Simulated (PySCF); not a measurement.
## How exact exchange moves a shielding

Molecule: SMILES C[SiH2]C#[N+][GaH3-], C$_{2}$H$_{8}$GaNSi.

Geometry:
```json
{"atom": "C1", "x (Å)": "2.542", "y (Å)": "-0.664", "z (Å)": "-0.080"}
{"atom": "Si2", "x (Å)": "1.437", "y (Å)": "0.051", "z (Å)": "1.239"}
{"atom": "C3", "x (Å)": "-0.289", "y (Å)": "0.217", "z (Å)": "0.510"}
{"atom": "N4", "x (Å)": "-1.338", "y (Å)": "0.312", "z (Å)": "0.035"}
{"atom": "Ga5", "x (Å)": "-3.288", "y (Å)": "0.458", "z (Å)": "-0.834"}
{"atom": "H6", "x (Å)": "3.566", "y (Å)": "-0.774", "z (Å)": "0.310"}
{"atom": "H7", "x (Å)": "2.181", "y (Å)": "-1.654", "z (Å)": "-0.395"}
{"atom": "H8", "x (Å)": "2.574", "y (Å)": "-0.006", "z (Å)": "-0.961"}
{"atom": "H9", "x (Å)": "1.810", "y (Å)": "1.429", "z (Å)": "1.655"}
{"atom": "H10", "x (Å)": "1.268", "y (Å)": "-0.833", "z (Å)": "2.423"}
{"atom": "H11", "x (Å)": "-3.989", "y (Å)": "1.231", "z (Å)": "0.351"}
{"atom": "H12", "x (Å)": "-3.560", "y (Å)": "-1.091", "z (Å)": "-0.984"}
{"atom": "H13", "x (Å)": "-2.884", "y (Å)": "1.272", "z (Å)": "-2.126"}
```

GIAO shieldings (ppm, equivalent atoms averaged) in PySCF 2.14 on the PBE0-D3(BJ)/def2-SVP geometry, basis pcSseg-1, gas phase, non-relativistic:

| functional | exact exchange (%) | σ(Si2) | σ(Ga5) |
| --- | --- | --- | --- |
| BLYP | 0 | 392.0 | 1478.2 |
| BP86 | 0 | 399.6 | 1474.7 |
| PBE | 0 | 401.2 | 1481.1 |
| PBE0 | 25 | 412.9 | 1535.4 |
| mPW1PW91 | 25 | 410.6 | 1530.2 |
| BHandHLYP | 50 | 417.3 | 1588.2 |
| HF | 100 | 446.4 | 1707.0 |

Question: Fit each shielding as a line in the percentage of exact exchange.

Answer: σ(Si2) = 397.9 + 0.47 x (rms 3.4 ppm); σ(Ga5) = 1477.0 + 2.28 x (rms 2.7 ppm). The functionals also differ in their semilocal parts, which the line can't hold; Hartree–Fock has no correlation at all.

Question: What does the line predict for B3LYP (20 %), and what does the run give?

Answer: σ(Si2): 407.3 predicted, 401.7 computed; σ(Ga5): 1522.6 predicted, 1520.0 computed ppm.

Timing: 8 timed runs behind this (inputs of 13 atoms) took 9 to 26 s of wall time each (median 21 s), on one thread of Arm Neoverse V1. Of these: HF/pcSseg-1 NMR shielding, 9 s; B3LYP/pcSseg-1 NMR shielding, 16 s; PBE/pcSseg-1 NMR shielding, 21 s; BLYP/pcSseg-1 NMR shielding, 21 s; PBE0/pcSseg-1 NMR shielding, 22 s; mPW1PW91/pcSseg-1 NMR shielding, 26 s. The times give a sense of scale, and aren't a controlled comparison. The hosts were shared, so the times are rough.
